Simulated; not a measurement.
Reactions of C3H8Si, SMILES `C=CC[SiH3]`.

Gas-phase electronic energies from the program, PBE0-D4/def2-TZVP geometries. CBS: MP2 limit from def2 TZ/QZ plus the TZ coupled-cluster correction, frozen cores. This one scheme is used for every species. Scalar relativity is left out up to krypton. Each species was taken in one conformer, which may not be the lowest.

**Question.** Order these by ΔE at CCSD(T)/CBS, lowest first. (Best estimate.)
A. `C=CC[SiH3]` + `BN` → `BNCC=C` + SiH₄
B. `C=CC[SiH3]` + `O[Si](O)(F)O[SiH3]` → `O[Si](F)(O[SiH3])O[SiH3]` + propene
C. `C=CC[SiH3]` + `CNBF` → `CNB(F)[SiH3]` + propene
D. `C=CC[SiH3]` + `[CH3][Zn][NH2]` → `C=C[NH][Zn][CH3]` + `C[SiH3]`

**Answer.** B (-1.13 eV), D (-0.04 eV), C (+0.19 eV), A (+0.61 eV).

Largest T1 diagnostic: 0.014, for `C=C[NH][Zn][CH3]`.

Wall-clock times of runs on species here: PBE0-D4/def2-TZVP vibrational analysis (10 runs), 9 s to 3.5 min each. They ran on 2 to 4 threads of various AMD EPYC and Arm Neoverse processors (where recorded). Some shared hosts; development build.
